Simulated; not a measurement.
Born–Oppenheimer molecular dynamics of a periodic cell of 19 atoms, NaTh₁₈ (surface Th(110), adsorbate Na). It goes on from the last frame of an earlier run, with new velocities.

Theory: DFT PBE, scalar-relativistic, plane waves, PAW. Settings: cutoff 420 eV, k mesh 1x2x1, fermi-dirac smearing 0.05 eV, no spin polarisation.

```yaml
ensemble: NVE (velocity Verlet)
time_step: 2 fs
steps_asked: 300
starting_velocities_drawn_for: 2400 K
atoms_held: 1 to 6
seed: 334606
```

Frames 2 fs apart, positions in Å, forces in eV/Å.

Velocities at 240 fs (Å/ps):

```
Th 0.00 0.00 0.00
Th 0.00 0.00 0.00
Th 0.00 0.00 0.00
Th 0.00 0.00 0.00
Th 0.00 0.00 0.00
Th 0.00 0.00 0.00
Th 2.73 5.16 -2.72
Th -0.73 -0.73 -1.39
Th -0.20 -2.02 1.73
Th 2.98 -4.51 -3.20
Th -1.01 0.98 -9.82
Th 3.83 0.97 -6.16
Th 4.15 1.87 -2.95
Th 1.61 0.68 -2.11
Th -2.86 -1.14 -4.70
Th 3.64 2.62 -5.72
Th -1.49 -2.82 -3.72
Th -0.32 3.23 -1.76
Na -3.06 -7.46 -3.93
```

```xyz
19
Lattice="15.2400 0.0000 0.0000 0.0000 7.1842 0.0000 0.0000 0.0000 15.5921" Properties=species:S:1:pos:R:3:forces:R:3 time_fs=240 energy_less_start_eV=-0.898 T=2934
Th 0.000 0.000 1.000 0.42 0.14 -0.60
Th 5.080 0.000 1.000 -0.01 0.23 0.24
Th 10.160 0.000 1.000 -0.70 0.21 -0.23
Th 0.000 3.592 1.000 0.32 0.94 0.35
Th 5.080 3.592 1.000 0.03 -0.46 0.72
Th 10.160 3.592 1.000 -0.32 -0.37 -0.37
Th 2.301 1.882 2.671 0.15 -0.37 -1.02
Th 7.486 2.072 3.227 0.67 0.01 -0.38
Th 13.169 2.028 2.680 -0.46 0.33 0.25
Th 2.768 5.192 2.810 -1.32 0.57 -0.28
Th 7.476 5.501 2.494 0.60 0.25 0.18
Th 12.657 5.906 2.235 0.07 -1.18 0.25
Th -0.120 -0.779 4.265 0.16 0.13 -0.04
Th 4.723 0.863 4.201 0.21 0.05 0.55
Th 10.616 0.601 4.239 -0.07 -0.37 -0.07
Th 0.331 3.007 4.639 -0.26 0.44 -0.24
Th 5.114 4.737 4.431 0.98 -1.00 0.08
Th 10.459 3.939 4.110 -0.44 0.51 0.57
Na 3.154 3.069 6.917 -0.04 -0.06 0.02
19
Lattice="15.2400 0.0000 0.0000 0.0000 7.1842 0.0000 0.0000 0.0000 15.5921" Properties=species:S:1:pos:R:3:forces:R:3 time_fs=242 energy_less_start_eV=-0.888 T=2929
Th 0.000 0.000 1.000 0.45 0.16 -0.62
Th 5.080 0.000 1.000 -0.02 0.24 0.22
Th 10.160 0.000 1.000 -0.71 0.21 -0.25
Th 0.000 3.592 1.000 0.31 0.94 0.33
Th 5.080 3.592 1.000 0.03 -0.48 0.68
Th 10.160 3.592 1.000 -0.30 -0.39 -0.38
Th 2.307 1.893 2.666 0.17 -0.42 -1.03
Th 7.484 2.071 3.224 0.67 0.02 -0.39
Th 13.169 2.024 2.684 -0.44 0.36 0.24
Th 2.774 5.183 2.803 -1.36 0.63 -0.28
Th 7.473 5.503 2.475 0.60 0.23 0.23
Th 12.665 5.908 2.223 0.03 -1.19 0.27
Th -0.112 -0.776 4.260 0.15 0.12 -0.02
Th 4.726 0.865 4.197 0.20 0.04 0.55
Th 10.610 0.598 4.229 -0.05 -0.36 -0.05
Th 0.338 3.012 4.628 -0.29 0.44 -0.22
Th 5.112 4.732 4.424 1.03 -0.99 0.11
Th 10.458 3.945 4.106 -0.44 0.50 0.56
Na 3.148 3.054 6.909 -0.03 -0.06 0.03
19
Lattice="15.2400 0.0000 0.0000 0.0000 7.1842 0.0000 0.0000 0.0000 15.5921" Properties=species:S:1:pos:R:3:forces:R:3 time_fs=244 energy_less_start_eV=-0.877 T=2922
Th 0.000 0.000 1.000 0.47 0.18 -0.64
Th 5.080 0.000 1.000 -0.03 0.24 0.20
Th 10.160 0.000 1.000 -0.71 0.20 -0.27
Th 0.000 3.592 1.000 0.30 0.94 0.31
Th 5.080 3.592 1.000 0.04 -0.49 0.64
Th 10.160 3.592 1.000 -0.29 -0.40 -0.39
Th 2.312 1.903 2.660 0.20 -0.48 -1.04
Th 7.483 2.069 3.221 0.67 0.04 -0.39
Th 13.168 2.020 2.687 -0.43 0.39 0.23
Th 2.779 5.174 2.797 -1.40 0.68 -0.29
Th 7.472 5.505 2.455 0.59 0.20 0.29
Th 12.672 5.910 2.211 -0.01 -1.21 0.29
Th -0.104 -0.772 4.254 0.15 0.11 -0.01
Th 4.730 0.866 4.193 0.19 0.03 0.54
Th 10.605 0.596 4.220 -0.04 -0.35 -0.02
Th 0.345 3.017 4.616 -0.31 0.45 -0.19
Th 5.109 4.726 4.416 1.08 -0.98 0.14
Th 10.457 3.952 4.103 -0.44 0.50 0.56
Na 3.142 3.039 6.902 -0.03 -0.06 0.03
19
Lattice="15.2400 0.0000 0.0000 0.0000 7.1842 0.0000 0.0000 0.0000 15.5921" Properties=species:S:1:pos:R:3:forces:R:3 time_fs=246 energy_less_start_eV=-0.862 T=2913
Th 0.000 0.000 1.000 0.49 0.20 -0.66
Th 5.080 0.000 1.000 -0.04 0.25 0.18
Th 10.160 0.000 1.000 -0.71 0.20 -0.29
Th 0.000 3.592 1.000 0.29 0.94 0.30
Th 5.080 3.592 1.000 0.05 -0.50 0.60
Th 10.160 3.592 1.000 -0.27 -0.42 -0.39
Th 2.317 1.913 2.654 0.22 -0.54 -1.06
Th 7.482 2.068 3.218 0.67 0.06 -0.40
Th 13.168 2.017 2.691 -0.41 0.43 0.22
Th 2.785 5.165 2.790 -1.45 0.73 -0.29
Th 7.470 5.508 2.436 0.59 0.18 0.34
Th 12.680 5.911 2.199 -0.06 -1.22 0.31
Th -0.095 -0.768 4.248 0.14 0.10 0.01
Th 4.733 0.867 4.189 0.18 0.02 0.53
Th 10.599 0.594 4.210 -0.03 -0.35 0.00
Th 0.353 3.023 4.604 -0.33 0.45 -0.16
Th 5.106 4.720 4.409 1.12 -0.96 0.16
Th 10.457 3.958 4.100 -0.44 0.50 0.55
Na 3.136 3.023 6.894 -0.02 -0.06 0.04
19
Lattice="15.2400 0.0000 0.0000 0.0000 7.1842 0.0000 0.0000 0.0000 15.5921" Properties=species:S:1:pos:R:3:forces:R:3 time_fs=248 energy_less_start_eV=-0.845 T=2903
Th 0.000 0.000 1.000 0.51 0.22 -0.68
Th 5.080 0.000 1.000 -0.05 0.25 0.16
Th 10.160 0.000 1.000 -0.71 0.20 -0.31
Th 0.000 3.592 1.000 0.28 0.93 0.28
Th 5.080 3.592 1.000 0.06 -0.52 0.56
Th 10.160 3.592 1.000 -0.26 -0.43 -0.40
Th 2.323 1.923 2.648 0.24 -0.60 -1.07
Th 7.481 2.066 3.215 0.67 0.08 -0.41
Th 13.167 2.013 2.694 -0.40 0.46 0.21
Th 2.790 5.157 2.784 -1.49 0.79 -0.30
Th 7.468 5.510 2.416 0.59 0.15 0.39
Th 12.688 5.912 2.186 -0.10 -1.23 0.33
Th -0.087 -0.764 4.242 0.14 0.09 0.02
Th 4.736 0.869 4.185 0.18 0.01 0.52
Th 10.593 0.591 4.201 -0.02 -0.34 0.03
Th 0.360 3.028 4.593 -0.36 0.45 -0.13
Th 5.104 4.714 4.401 1.17 -0.95 0.19
Th 10.456 3.965 4.097 -0.44 0.50 0.55
Na 3.129 3.008 6.886 -0.01 -0.06 0.04
19
Lattice="15.2400 0.0000 0.0000 0.0000 7.1842 0.0000 0.0000 0.0000 15.5921" Properties=species:S:1:pos:R:3:forces:R:3 time_fs=250 energy_less_start_eV=-0.825 T=2891
Th 0.000 0.000 1.000 0.53 0.24 -0.70
Th 5.080 0.000 1.000 -0.07 0.26 0.14
Th 10.160 0.000 1.000 -0.71 0.19 -0.33
Th 0.000 3.592 1.000 0.27 0.93 0.26
Th 5.080 3.592 1.000 0.07 -0.53 0.52
Th 10.160 3.592 1.000 -0.25 -0.45 -0.41
Th 2.329 1.933 2.642 0.26 -0.66 -1.07
Th 7.480 2.065 3.212 0.67 0.10 -0.42
Th 13.166 2.009 2.698 -0.38 0.49 0.20
Th 2.795 5.148 2.777 -1.53 0.85 -0.30
Th 7.467 5.512 2.397 0.59 0.13 0.44
Th 12.695 5.913 2.174 -0.15 -1.24 0.35
Th -0.079 -0.760 4.236 0.13 0.08 0.03
Th 4.740 0.870 4.181 0.17 0.00 0.52
Th 10.587 0.589 4.192 -0.01 -0.33 0.06
Th 0.367 3.034 4.581 -0.38 0.45 -0.10
Th 5.102 4.707 4.394 1.21 -0.94 0.23
Th 10.455 3.972 4.093 -0.44 0.50 0.54
Na 3.123 2.993 6.878 0.00 -0.05 0.05
19
Lattice="15.2400 0.0000 0.0000 0.0000 7.1842 0.0000 0.0000 0.0000 15.5921" Properties=species:S:1:pos:R:3:forces:R:3 time_fs=252 energy_less_start_eV=-0.803 T=2878
Th 0.000 0.000 1.000 0.55 0.26 -0.72
Th 5.080 0.000 1.000 -0.08 0.27 0.12
Th 10.160 0.000 1.000 -0.71 0.19 -0.35
Th 0.000 3.592 1.000 0.26 0.93 0.23
Th 5.080 3.592 1.000 0.08 -0.55 0.48
Th 10.160 3.592 1.000 -0.23 -0.46 -0.41
Th 2.334 1.943 2.635 0.28 -0.72 -1.08
Th 7.479 2.064 3.209 0.67 0.12 -0.43
Th 13.166 2.005 2.701 -0.37 0.52 0.19
Th 2.799 5.140 2.771 -1.57 0.90 -0.31
Th 7.465 5.514 2.377 0.60 0.10 0.49
Th 12.703 5.914 2.162 -0.19 -1.26 0.38
Th -0.070 -0.757 4.230 0.13 0.07 0.05
Th 4.743 0.872 4.177 0.16 -0.01 0.51
Th 10.582 0.586 4.182 0.00 -0.32 0.09
Th 0.374 3.039 4.570 -0.40 0.45 -0.07
Th 5.100 4.701 4.387 1.26 -0.92 0.26
Th 10.454 3.979 4.090 -0.44 0.49 0.53
Na 3.117 2.977 6.871 0.01 -0.05 0.05
19
Lattice="15.2400 0.0000 0.0000 0.0000 7.1842 0.0000 0.0000 0.0000 15.5921" Properties=species:S:1:pos:R:3:forces:R:3 time_fs=254 energy_less_start_eV=-0.779 T=2863
Th 0.000 0.000 1.000 0.58 0.28 -0.75
Th 5.080 0.000 1.000 -0.09 0.27 0.10
Th 10.160 0.000 1.000 -0.71 0.19 -0.38
Th 0.000 3.592 1.000 0.25 0.92 0.21
Th 5.080 3.592 1.000 0.10 -0.56 0.44
Th 10.160 3.592 1.000 -0.22 -0.48 -0.42
Th 2.340 1.953 2.629 0.30 -0.78 -1.09
Th 7.478 2.062 3.205 0.66 0.14 -0.44
Th 13.165 2.002 2.705 -0.36 0.55 0.18
Th 2.804 5.132 2.764 -1.61 0.96 -0.31
Th 7.464 5.516 2.358 0.60 0.08 0.53
Th 12.710 5.915 2.150 -0.24 -1.27 0.40
Th -0.062 -0.753 4.224 0.12 0.06 0.06
Th 4.747 0.873 4.174 0.15 -0.02 0.50
Th 10.576 0.583 4.173 0.01 -0.31 0.12
Th 0.381 3.045 4.558 -0.43 0.45 -0.03
Th 5.098 4.694 4.380 1.30 -0.90 0.29
Th 10.452 3.986 4.088 -0.44 0.49 0.53
Na 3.110 2.962 6.864 0.01 -0.05 0.05
19
Lattice="15.2400 0.0000 0.0000 0.0000 7.1842 0.0000 0.0000 0.0000 15.5921" Properties=species:S:1:pos:R:3:forces:R:3 time_fs=256 energy_less_start_eV=-0.752 T=2848
Th 0.000 0.000 1.000 0.60 0.31 -0.77
Th 5.080 0.000 1.000 -0.11 0.28 0.08
Th 10.160 0.000 1.000 -0.71 0.18 -0.40
Th 0.000 3.592 1.000 0.24 0.92 0.19
Th 5.080 3.592 1.000 0.11 -0.57 0.39
Th 10.160 3.592 1.000 -0.21 -0.49 -0.42
Th 2.346 1.962 2.622 0.32 -0.84 -1.10
Th 7.477 2.061 3.202 0.66 0.15 -0.45
Th 13.164 1.998 2.709 -0.34 0.58 0.16
Th 2.808 5.124 2.757 -1.64 1.01 -0.31
Th 7.463 5.518 2.339 0.60 0.05 0.58
Th 12.718 5.915 2.138 -0.29 -1.28 0.43
Th -0.053 -0.749 4.218 0.12 0.04 0.08
Th 4.750 0.874 4.170 0.15 -0.03 0.49
Th 10.570 0.581 4.163 0.02 -0.30 0.15
Th 0.388 3.051 4.546 -0.45 0.45 0.00
Th 5.097 4.687 4.372 1.34 -0.89 0.32
Th 10.451 3.993 4.085 -0.43 0.49 0.52
Na 3.104 2.946 6.856 0.02 -0.05 0.06
19
Lattice="15.2400 0.0000 0.0000 0.0000 7.1842 0.0000 0.0000 0.0000 15.5921" Properties=species:S:1:pos:R:3:forces:R:3 time_fs=258 energy_less_start_eV=-0.724 T=2831
Th 0.000 0.000 1.000 0.62 0.33 -0.79
Th 5.080 0.000 1.000 -0.12 0.28 0.06
Th 10.160 0.000 1.000 -0.70 0.18 -0.42
Th 0.000 3.592 1.000 0.23 0.92 0.16
Th 5.080 3.592 1.000 0.12 -0.59 0.34
Th 10.160 3.592 1.000 -0.20 -0.51 -0.42
Th 2.352 1.972 2.615 0.33 -0.90 -1.10
Th 7.477 2.059 3.199 0.66 0.17 -0.46
Th 13.163 1.995 2.713 -0.33 0.60 0.15
Th 2.812 5.116 2.750 -1.68 1.07 -0.32
Th 7.461 5.520 2.320 0.61 0.02 0.62
Th 12.726 5.915 2.127 -0.33 -1.30 0.45
Th -0.045 -0.745 4.212 0.11 0.03 0.09
Th 4.753 0.876 4.167 0.14 -0.05 0.48
Th 10.564 0.578 4.154 0.03 -0.29 0.18
Th 0.394 3.057 4.535 -0.47 0.45 0.04
Th 5.095 4.680 4.365 1.38 -0.87 0.36
Th 10.450 4.000 4.082 -0.43 0.48 0.51
Na 3.098 2.931 6.849 0.03 -0.05 0.06
19
Lattice="15.2400 0.0000 0.0000 0.0000 7.1842 0.0000 0.0000 0.0000 15.5921" Properties=species:S:1:pos:R:3:forces:R:3 time_fs=260 energy_less_start_eV=-0.693 T=2812
Th 0.000 0.000 1.000 0.65 0.35 -0.82
Th 5.080 0.000 1.000 -0.14 0.29 0.04
Th 10.160 0.000 1.000 -0.70 0.18 -0.45
Th 0.000 3.592 1.000 0.22 0.91 0.14
Th 5.080 3.592 1.000 0.14 -0.60 0.30
Th 10.160 3.592 1.000 -0.19 -0.52 -0.43
Th 2.358 1.981 2.608 0.35 -0.96 -1.11
Th 7.476 2.058 3.195 0.65 0.19 -0.47
Th 13.162 1.992 2.716 -0.32 0.63 0.13
Th 2.815 5.108 2.743 -1.71 1.12 -0.32
Th 7.460 5.522 2.301 0.62 0.00 0.66
Th 12.733 5.915 2.115 -0.38 -1.31 0.48
Th -0.036 -0.741 4.207 0.11 0.02 0.11
Th 4.757 0.877 4.163 0.13 -0.06 0.47
Th 10.559 0.575 4.145 0.04 -0.27 0.21
Th 0.401 3.063 4.523 -0.49 0.45 0.08
Th 5.094 4.673 4.358 1.41 -0.85 0.39
Th 10.449 4.007 4.079 -0.42 0.48 0.50
Na 3.092 2.915 6.842 0.03 -0.05 0.07
19
Lattice="15.2400 0.0000 0.0000 0.0000 7.1842 0.0000 0.0000 0.0000 15.5921" Properties=species:S:1:pos:R:3:forces:R:3 time_fs=262 energy_less_start_eV=-0.660 T=2793
Th 0.000 0.000 1.000 0.67 0.37 -0.85
Th 5.080 0.000 1.000 -0.15 0.30 0.03
Th 10.160 0.000 1.000 -0.70 0.18 -0.47
Th 0.000 3.592 1.000 0.20 0.90 0.11
Th 5.080 3.592 1.000 0.15 -0.62 0.25
Th 10.160 3.592 1.000 -0.18 -0.54 -0.43
Th 2.364 1.990 2.601 0.36 -1.02 -1.11
Th 7.476 2.057 3.192 0.65 0.21 -0.48
Th 13.161 1.988 2.720 -0.31 0.65 0.12
Th 2.819 5.101 2.736 -1.73 1.18 -0.32
Th 7.459 5.525 2.282 0.63 -0.03 0.71
Th 12.740 5.915 2.103 -0.42 -1.32 0.51
Th -0.028 -0.737 4.201 0.10 0.01 0.12
Th 4.761 0.878 4.160 0.12 -0.07 0.47
Th 10.553 0.572 4.136 0.05 -0.26 0.24
Th 0.408 3.069 4.512 -0.51 0.45 0.12
Th 5.093 4.666 4.351 1.44 -0.82 0.42
Th 10.447 4.015 4.077 -0.42 0.47 0.50
Na 3.086 2.899 6.835 0.04 -0.05 0.07
```

Of the whole run (600 fs, mean temperature of the second half 1992 K): The conserved energy stayed within 0.02 meV per atom of its start (net change 0.0023 meV per atom), so the integration is sound. A run of 0.6 ps of so small a system gives no equilibrium averages. Limits of this set-up: coarse k mesh, thin slab, slab without dipole correction, a typed lattice constant that wasn't relaxed here.

The run took 29 min on 4 threads of Intel(R) Xeon(R) Platinum 8488C (Sapphire Rapids), with other jobs on the host, peak memory 3.3 GiB.
